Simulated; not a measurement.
# Nudged elastic band run: Ge₂H₈O₄

The input (input.yaml):

```yaml
crystal:
  periodic: [false, false, false]
  atoms:
    - { symbol: Ge, position_ang: [-0.368561, -0.196828, 0.28901] }
    - { symbol: Ge, position_ang: [-0.403375, 0.119926, 2.706671] }
    - { symbol: H, position_ang: [-1.612664, -0.680345, 3.221899] }
    - { symbol: H, position_ang: [0.86566, -0.473357, 3.318297] }
    - { symbol: H, position_ang: [-0.577495, 1.591271, 3.059668] }
    - { symbol: O, position_ang: [1.120832, 0.338537, -0.501125] }
    - { symbol: H, position_ang: [1.437889, -0.243801, -1.177339] }
    - { symbol: O, position_ang: [-1.728548, 0.664073, -0.412037] }
    - { symbol: H, position_ang: [-1.718363, 0.813101, -1.346009] }
    - { symbol: O, position_ang: [-0.428799, -1.872181, -0.25988] }
    - { symbol: H, position_ang: [-1.244961, -2.338926, -0.165299] }
    - { symbol: O, position_ang: [2.216738, 1.853472, 1.656749] }
    - { symbol: H, position_ang: [2.104549, 1.514809, 0.775201] }
    - { symbol: H, position_ang: [3.005801, 1.44855, 1.983593] }
basis:
  gaussian: { orbitals: def2-SVP }
hamiltonian:
  xc: hf
neb:
  order_check: false
  images: 7
  f_tol: 0.05
  max_iterations: 60
  final_atoms:
    - { symbol: Ge, position_ang: [0.08056055, 0.34972812, -0.6899709] }
    - { symbol: Ge, position_ang: [0.39926121, -0.11884523, 3.8525361] }
    - { symbol: H, position_ang: [-1.12337556, -0.28007603, 3.81783085] }
    - { symbol: H, position_ang: [1.0836343, -1.3949585, 3.35618504] }
    - { symbol: H, position_ang: [0.83827018, 0.14960909, 5.30077152] }
    - { symbol: O, position_ang: [1.6619845, -0.31394139, -0.95152462] }
    - { symbol: H, position_ang: [1.76460031, -1.24344559, -0.81305568] }
    - { symbol: O, position_ang: [-0.99927925, 0.23455581, -2.04357508] }
    - { symbol: H, position_ang: [-0.96012971, 0.93108859, -2.68175876] }
    - { symbol: O, position_ang: [-0.64020416, -0.57161498, 0.59822734] }
    - { symbol: H, position_ang: [-1.58503297, -0.60877221, 0.62065549] }
    - { symbol: O, position_ang: [0.28260546, 2.03862922, -0.35119958] }
    - { symbol: H, position_ang: [1.04515217, 2.29144679, 0.14688263] }
    - { symbol: H, position_ang: [0.82065597, 1.07489731, 2.98739464] }
  initial_path:
    images:
      - { positions_ang: [[-0.368561, -0.196828, 0.28901], [-0.403375, 0.119926, 2.706671], [-1.612664, -0.680345, 3.221899], [0.86566, -0.473357, 3.318297], [-0.577495, 1.591271, 3.059668], [1.120832, 0.338537, -0.501125], [1.437889, -0.243801, -1.177339], [-1.728548, 0.664073, -0.412037], [-1.718363, 0.813101, -1.346009], [-0.428799, -1.872181, -0.25988], [-1.244961, -2.338926, -0.165299], [2.216738, 1.853472, 1.656749], [2.104549, 1.514809, 0.775201], [3.005801, 1.44855, 1.983593]] }
      - { positions_ang: [[-0.27244149, -0.15764781, 0.21813728], [-0.29884402, 0.09832502, 2.7186365], [-1.54478258, -0.6345854, 3.23786428], [0.94031427, -0.56849225, 3.31281666], [-0.37798415, 1.56678778, 3.10302762], [1.26053405, 0.27415821, -0.52250117], [1.59670109, -0.39402544, -1.05260673], [-1.52971559, 0.8267148, -0.46422301], [-1.75596404, 0.85989608, -1.2183164], [-0.49565559, -1.79493242, -0.33081022], [-1.21157396, -2.26513412, -0.06353141], [1.90336775, 1.81448149, 1.39564065], [2.01917266, 1.50203353, 0.87718073], [2.4355746, 1.41072154, 1.93808422]] }
      - { positions_ang: [[-0.17632198, -0.11846763, 0.14726456], [-0.19431303, 0.07672404, 2.730602], [-1.47690117, -0.5888258, 3.25382957], [1.01496854, -0.6636275, 3.30733632], [-0.1784733, 1.54230456, 3.14638724], [1.40023609, 0.20977942, -0.54387734], [1.75551318, -0.54424988, -0.92787446], [-1.33088318, 0.98935659, -0.51640902], [-1.79356508, 0.90669116, -1.0906238], [-0.56251219, -1.71768384, -0.40174044], [-1.17818691, -2.19134223, 0.03823618], [1.58999749, 1.77549097, 1.1345323], [1.93379633, 1.48925805, 0.97916046], [1.8653482, 1.37289307, 1.89257543]] }
      - { positions_ang: [[-0.08020247, -0.07928744, 0.07639184], [-0.08978205, 0.05512306, 2.7425675], [-1.40901975, -0.5430662, 3.26979485], [1.08962281, -0.75876274, 3.30185598], [0.02103755, 1.51782134, 3.18974685], [1.53993814, 0.14540063, -0.56525351], [1.91432527, -0.69447432, -0.80314219], [-1.13205077, 1.15199839, -0.56859504], [-1.83116611, 0.95348625, -0.9629312], [-0.62936878, -1.64043526, -0.47267066], [-1.14479987, -2.11755035, 0.14000377], [1.27662724, 1.73650046, 0.87342396], [1.84841999, 1.47648258, 1.08114019], [1.29512181, 1.33506461, 1.84706665]] }
      - { positions_ang: [[0.01591704, -0.04010726, 0.00551912], [0.01474893, 0.03352208, 2.75453301], [-1.34113834, -0.4973066, 3.28576013], [1.16427708, -0.85389799, 3.29637564], [0.22054841, 1.49333812, 3.23310647], [1.67964019, 0.08102184, -0.58662967], [2.07313736, -0.84469876, -0.67840991], [-0.93321835, 1.31464019, -0.62078105], [-1.86876715, 1.00028133, -0.8352386], [-0.69622538, -1.56318668, -0.54360089], [-1.11141283, -2.04375846, 0.24177136], [0.96325698, 1.69750994, 0.61231561], [1.76304365, 1.46370711, 1.18311992], [0.72489541, 1.29723614, 1.80155786]] }
      - { positions_ang: [[0.03207792, 0.05735159, -0.16835339], [0.110877, -0.00456974, 3.02903378], [-1.28669764, -0.44299896, 3.41877781], [1.14411638, -0.98916312, 3.31132799], [0.37497885, 1.15740586, 3.75002273], [1.67522627, -0.01771897, -0.67785341], [1.9960031, -0.94438547, -0.71207135], [-0.94973358, 1.04461909, -0.97647955], [-1.64160779, 0.98298314, -1.29686864], [-0.68222008, -1.31529376, -0.25814383], [-1.22981786, -1.6850119, 0.33649239], [0.7930941, 1.78278976, 0.37143681], [1.58357078, 1.67064203, 0.9240606], [0.74883555, 1.24165143, 2.09801706]] }
      - { positions_ang: [[0.0482388, 0.15481043, -0.34222589], [0.20700507, -0.04266157, 3.30353455], [-1.23225695, -0.38869132, 3.55179549], [1.12395569, -1.12442825, 3.32628034], [0.5294093, 0.82147361, 4.266939], [1.67081234, -0.11645978, -0.76907714], [1.91886884, -1.04407218, -0.7457328], [-0.9662488, 0.774598, -1.33217806], [-1.41444843, 0.96568496, -1.75849868], [-0.66821477, -1.06740083, 0.02731323], [-1.3482229, -1.32626533, 0.43121342], [0.62293122, 1.86806958, 0.13055801], [1.40409791, 1.87757695, 0.66500127], [0.77277569, 1.18606672, 2.39447625]] }
      - { positions_ang: [[0.06439967, 0.25226928, -0.5160984], [0.30313314, -0.0807534, 3.57803533], [-1.17781626, -0.33438367, 3.68481317], [1.103795, -1.25969338, 3.34123269], [0.68383974, 0.48554135, 4.78385526], [1.66639842, -0.21520058, -0.86030088], [1.84173457, -1.14375888, -0.77939424], [-0.98276403, 0.5045769, -1.68787657], [-1.18728907, 0.94838678, -2.22012872], [-0.65420947, -0.81950791, 0.31277028], [-1.46662793, -0.96751877, 0.52593446], [0.45276834, 1.9533494, -0.11032078], [1.22462504, 2.08451187, 0.40594195], [0.79671583, 1.13048202, 2.69093544]] }
      - { positions_ang: [[0.08056055, 0.34972812, -0.6899709], [0.39926121, -0.11884523, 3.8525361], [-1.12337556, -0.28007603, 3.81783085], [1.0836343, -1.3949585, 3.35618504], [0.83827018, 0.14960909, 5.30077152], [1.6619845, -0.31394139, -0.95152462], [1.76460031, -1.24344559, -0.81305568], [-0.99927925, 0.23455581, -2.04357508], [-0.96012971, 0.93108859, -2.68175876], [-0.64020416, -0.57161498, 0.59822734], [-1.58503297, -0.60877221, 0.62065549], [0.28260546, 2.03862922, -0.35119958], [1.04515217, 2.29144679, 0.14688263], [0.82065597, 1.07489731, 2.98739464]] }
```

Command:

```bash
$ dft run input.yaml --threads 4 --pin off --max-ram 5120MiB --backend cpu --events-out ev --progress --plain --runs-dir out
```

Output, in part (warnings, iteration lines):

```
NEB end point (image 0): max|allowed force component| = 1.993e-2 eV/Å (the criterion of neb.relax_end_points is 1.000e-2)
NEB end point (image 8): max|allowed force component| = 8.989e-3 eV/Å (the criterion of neb.relax_end_points is 1.000e-2)
NEB iter   1: max|band force component| = 1.516e2 eV/Å  barrier→ = 30.8172 eV  barrier← = 31.0809 eV  Δτ_max = 0.2000 Å  (339 SCF iters)
NEB iter   2: max|band force component| = 3.517e1 eV/Å  barrier→ = 7.0815 eV  barrier← = 7.3452 eV  Δτ_max = 0.2000 Å  (262 SCF iters)
NEB iter   3: max|band force component| = 2.138e1 eV/Å  barrier→ = 4.1865 eV  barrier← = 4.4502 eV  Δτ_max = 0.2000 Å  (236 SCF iters)
NEB iter   4: max|band force component| = 8.984e0 eV/Å  barrier→ = 2.1963 eV  barrier← = 2.4600 eV  Δτ_max = 0.2000 Å  (245 SCF iters)
NEB iter   5: max|band force component| = 5.302e0 eV/Å  barrier→ = 2.3398 eV  barrier← = 2.6035 eV  Δτ_max = 0.2000 Å  (227 SCF iters)
NEB iter   6: max|band force component| = 2.547e0 eV/Å  barrier→ = 2.8661 eV  barrier← = 3.1298 eV  Δτ_max = 0.2000 Å  (237 SCF iters)
NEB iter   7: max|band force component| = 4.836e0 eV/Å  barrier→ = 2.7053 eV  barrier← = 2.9690 eV  Δτ_max = 0.1016 Å  (229 SCF iters)
NEB iter   8: max|band force component| = 1.120e0 eV/Å  barrier→ = 2.7721 eV  barrier← = 3.0358 eV  Δτ_max = 0.2000 Å  (226 SCF iters)
NEB iter   9: max|band force component| = 7.108e-1 eV/Å  barrier→ = 2.8770 eV  barrier← = 3.1407 eV  Δτ_max = 0.2000 Å  (234 SCF iters)
NEB iter  10: max|band force component| = 7.806e-1 eV/Å  barrier→ = 2.8148 eV  barrier← = 3.0785 eV  Δτ_max = 0.0998 Å  (235 SCF iters)
NEB iter  11: max|band force component| = 4.869e-1 eV/Å  barrier→ = 2.8020 eV  barrier← = 3.0657 eV  CI = image 4  Δτ_max = 0.1000 Å  (222 SCF iters)
NEB iter  12: max|band force component| = 4.234e-1 eV/Å  barrier→ = 2.7883 eV  barrier← = 3.0520 eV  CI = image 4  Δτ_max = 0.1002 Å  (227 SCF iters)
NEB iter  13: max|band force component| = 3.137e-1 eV/Å  barrier→ = 2.7689 eV  barrier← = 3.0326 eV  CI = image 4  Δτ_max = 0.0997 Å  (225 SCF iters)
NEB iter  14: max|band force component| = 2.422e-1 eV/Å  barrier→ = 2.7584 eV  barrier← = 3.0221 eV  CI = image 4  Δτ_max = 0.0500 Å  (222 SCF iters)
NEB iter  15: max|band force component| = 3.244e-1 eV/Å  barrier→ = 2.7522 eV  barrier← = 3.0159 eV  CI = image 4  Δτ_max = 0.0251 Å  (225 SCF iters)
NEB iter  16: max|band force component| = 2.169e-1 eV/Å  barrier→ = 2.7496 eV  barrier← = 3.0133 eV  CI = image 4  Δτ_max = 0.0500 Å  (225 SCF iters)
NEB iter  17: max|band force component| = 1.611e-1 eV/Å  barrier→ = 2.7433 eV  barrier← = 3.0070 eV  CI = image 4  Δτ_max = 0.0500 Å  (225 SCF iters)
NEB iter  18: max|band force component| = 1.594e-1 eV/Å  barrier→ = 2.7379 eV  barrier← = 3.0016 eV  CI = image 4  Δτ_max = 0.0500 Å  (224 SCF iters)
NEB iter  19: max|band force component| = 1.310e-1 eV/Å  barrier→ = 2.7317 eV  barrier← = 2.9954 eV  CI = image 4  Δτ_max = 0.0500 Å  (225 SCF iters)
NEB iter  20: max|band force component| = 1.493e-1 eV/Å  barrier→ = 2.7259 eV  barrier← = 2.9896 eV  CI = image 4  Δτ_max = 0.0500 Å  (225 SCF iters)
NEB iter  21: max|band force component| = 1.297e-1 eV/Å  barrier→ = 2.7201 eV  barrier← = 2.9838 eV  CI = image 4  Δτ_max = 0.0500 Å  (226 SCF iters)
NEB iter  22: max|band force component| = 1.393e-1 eV/Å  barrier→ = 2.7146 eV  barrier← = 2.9783 eV  CI = image 4  Δτ_max = 0.0499 Å  (224 SCF iters)
NEB iter  23: max|band force component| = 1.492e-1 eV/Å  barrier→ = 2.7091 eV  barrier← = 2.9728 eV  CI = image 4  Δτ_max = 0.0500 Å  (224 SCF iters)
NEB iter  24: max|band force component| = 1.340e-1 eV/Å  barrier→ = 2.7033 eV  barrier← = 2.9670 eV  CI = image 4  Δτ_max = 0.0998 Å  (224 SCF iters)
NEB iter  25: max|band force component| = 1.582e-1 eV/Å  barrier→ = 2.6931 eV  barrier← = 2.9567 eV  CI = image 4  Δτ_max = 0.1358 Å  (219 SCF iters)
NEB iter  26: max|band force component| = 1.032e-1 eV/Å  barrier→ = 2.6797 eV  barrier← = 2.9434 eV  CI = image 4  Δτ_max = 0.1622 Å  (222 SCF iters)
NEB iter  27: max|band force component| = 2.227e-1 eV/Å  barrier→ = 2.6689 eV  barrier← = 2.9326 eV  CI = image 4  Δτ_max = 0.0811 Å  (219 SCF iters)
NEB iter  28: max|band force component| = 1.603e-1 eV/Å  barrier→ = 2.6588 eV  barrier← = 2.9225 eV  CI = image 4  Δτ_max = 0.0815 Å  (223 SCF iters)
NEB iter  29: max|band force component| = 1.317e-1 eV/Å  barrier→ = 2.6509 eV  barrier← = 2.9146 eV  CI = image 4  Δτ_max = 0.0813 Å  (222 SCF iters)
NEB iter  30: max|band force component| = 1.781e-1 eV/Å  barrier→ = 2.6434 eV  barrier← = 2.9071 eV  CI = image 4  Δτ_max = 0.0407 Å  (222 SCF iters)
NEB iter  31: max|band force component| = 2.709e-1 eV/Å  barrier→ = 2.6391 eV  barrier← = 2.9028 eV  CI = image 4  Δτ_max = 0.0203 Å  (224 SCF iters)
NEB iter  32: max|band force component| = 2.460e-1 eV/Å  barrier→ = 2.6361 eV  barrier← = 2.8998 eV  CI = image 4  Δτ_max = 0.0407 Å  (228 SCF iters)
NEB iter  33: max|band force component| = 2.217e-1 eV/Å  barrier→ = 2.6308 eV  barrier← = 2.8945 eV  CI = image 4  Δτ_max = 0.0811 Å  (225 SCF iters)
NEB iter  34: max|band force component| = 1.772e-1 eV/Å  barrier→ = 2.6193 eV  barrier← = 2.8830 eV  CI = image 4  Δτ_max = 0.1614 Å  (222 SCF iters)
NEB iter  35: max|band force component| = 2.357e-1 eV/Å  barrier→ = 2.5976 eV  barrier← = 2.8613 eV  CI = image 4  Δτ_max = 0.0816 Å  (225 SCF iters)
NEB iter  36: max|band force component| = 4.065e-1 eV/Å  barrier→ = 2.5790 eV  barrier← = 2.8427 eV  CI = image 4  Δτ_max = 0.0411 Å  (232 SCF iters)
NEB iter  37: max|band force component| = 3.146e-1 eV/Å  barrier→ = 2.5695 eV  barrier← = 2.8332 eV  CI = image 4  Δτ_max = 0.0830 Å  (235 SCF iters)
NEB iter  38: max|band force component| = 1.779e-1 eV/Å  barrier→ = 2.5546 eV  barrier← = 2.8183 eV  CI = image 4  Δτ_max = 0.1607 Å  (230 SCF iters)
NEB iter  39: max|band force component| = 3.365e-1 eV/Å  barrier→ = 2.5344 eV  barrier← = 2.7981 eV  CI = image 4  Δτ_max = 0.0822 Å  (229 SCF iters)
NEB iter  40: max|band force component| = 5.015e-1 eV/Å  barrier→ = 2.5295 eV  barrier← = 2.7931 eV  CI = image 4  Δτ_max = 0.0408 Å  (232 SCF iters)
NEB iter  41: max|band force component| = 4.410e-1 eV/Å  barrier→ = 2.5225 eV  barrier← = 2.7862 eV  CI = image 4  Δτ_max = 0.0816 Å  (226 SCF iters)
NEB iter  42: max|band force component| = 1.934e-1 eV/Å  barrier→ = 2.5231 eV  barrier← = 2.7868 eV  CI = image 4  Δτ_max = 0.1631 Å  (224 SCF iters)
NEB iter  43: max|band force component| = 3.744e-1 eV/Å  barrier→ = 2.5145 eV  barrier← = 2.7782 eV  CI = image 4  Δτ_max = 0.0818 Å  (240 SCF iters)
NEB iter  44: max|band force component| = 2.151e-1 eV/Å  barrier→ = 2.4995 eV  barrier← = 2.7632 eV  CI = image 4  Δτ_max = 0.0816 Å  (222 SCF iters)
NEB iter  45: max|band force component| = 1.213e-1 eV/Å  barrier→ = 2.4982 eV  barrier← = 2.7619 eV  CI = image 4  Δτ_max = 0.0816 Å  (233 SCF iters)
NEB iter  46: max|band force component| = 2.453e-1 eV/Å  barrier→ = 2.5037 eV  barrier← = 2.7674 eV  CI = image 4  Δτ_max = 0.0409 Å  (230 SCF iters)
NEB iter  47: max|band force component| = 1.680e-1 eV/Å  barrier→ = 2.4974 eV  barrier← = 2.7611 eV  CI = image 4  Δτ_max = 0.0409 Å  (237 SCF iters)
NEB iter  48: max|band force component| = 1.007e-1 eV/Å  barrier→ = 2.4962 eV  barrier← = 2.7599 eV  CI = image 4  Δτ_max = 0.0407 Å  (236 SCF iters)
NEB iter  49: max|band force component| = 8.577e-2 eV/Å  barrier→ = 2.4953 eV  barrier← = 2.7590 eV  CI = image 4  Δτ_max = 0.0204 Å  (235 SCF iters)
NEB iter  50: max|band force component| = 8.150e-2 eV/Å  barrier→ = 2.4943 eV  barrier← = 2.7580 eV  CI = image 4  Δτ_max = 0.0204 Å  (240 SCF iters)
NEB iter  51: max|band force component| = 8.522e-2 eV/Å  barrier→ = 2.4928 eV  barrier← = 2.7565 eV  CI = image 4  Δτ_max = 0.0204 Å  (239 SCF iters)
NEB iter  52: max|band force component| = 6.850e-2 eV/Å  barrier→ = 2.4916 eV  barrier← = 2.7553 eV  CI = image 4  Δτ_max = 0.0204 Å  (230 SCF iters)
NEB iter  53: max|band force component| = 6.474e-2 eV/Å  barrier→ = 2.4901 eV  barrier← = 2.7538 eV  CI = image 4  Δτ_max = 0.0204 Å  (231 SCF iters)
NEB iter  54: max|band force component| = 1.060e-1 eV/Å  barrier→ = 2.4884 eV  barrier← = 2.7521 eV  CI = image 4  Δτ_max = 0.0204 Å  (230 SCF iters)
NEB iter  55: max|band force component| = 1.351e-1 eV/Å  barrier→ = 2.4867 eV  barrier← = 2.7504 eV  CI = image 4  Δτ_max = 0.0407 Å  (230 SCF iters)
NEB iter  56: max|band force component| = 2.211e-1 eV/Å  barrier→ = 2.4823 eV  barrier← = 2.7460 eV  CI = image 4  Δτ_max = 0.0817 Å  (239 SCF iters)
NEB iter  57: max|band force component| = 4.977e-1 eV/Å  barrier→ = 2.4728 eV  barrier← = 2.7365 eV  CI = image 4  Δτ_max = 0.1635 Å  (235 SCF iters)
NEB iter  58: max|band force component| = 1.177e0 eV/Å  barrier→ = 2.4464 eV  barrier← = 2.7101 eV  CI = image 4  Δτ_max = 0.1573 Å  (233 SCF iters)
NEB iter  59: max|band force component| = 2.099e0 eV/Å  barrier→ = 2.4381 eV  barrier← = 2.7018 eV  CI = image 4  Δτ_max = 0.1924 Å  (235 SCF iters)
NEB iter  60: max|band force component| = 3.043e0 eV/Å  barrier→ = 2.5084 eV  barrier← = 2.7721 eV  CI = image 4  Δτ_max = 0.1984 Å  (242 SCF iters)
Error: NEB band did not converge after 60 iterations: max|band force component| = 3.04e0 eV/Å (threshold 5.0e-2); raise `neb.max_iterations` in a new run, which can start from the last band evaluated (`neb.initial_path`, with `crystal.atoms` and `neb.final_atoms` set to its first and last images), …
```

The run ended unconverged. The band didn't meet its force threshold, so its energies are provisional: the largest band force was still 3.04 eV/Å, and over the last iterations the top moved between 2.44 and 2.51 eV. Neighbouring images lie up to 2.9 Å apart, so the band is torn or far too coarse. The orbitals stay closed-shell, which can raise the energy where a bond breaks towards radicals; this wasn't checked here.

Final band (atoms are numbered from 1 in the order of the input):

```tsv
image	path coordinate (Å)	energy (eV)	Ge1–Ge2 (Å)	O12–H14 (Å)	Ge1–O12 (Å)
0	0.00	0.00	2.44	0.95	3.57
1	1.45	0.07	2.45	0.94	3.50
2	2.91	0.14	2.44	0.94	3.36
3	4.36	0.75	2.48	0.95	2.71
4	5.82	2.51	2.79	1.06	1.94
5	8.67	-0.21	4.12	2.92	1.74
6	11.53	-0.21	4.78	3.28	1.74
7	14.39	-0.25	4.69	3.34	1.73
8	17.24	-0.26	4.58	3.52	1.73
```

The run took 19 min on 4 threads of Arm Neoverse V2, on a shared host, peak memory 0.57 GiB.
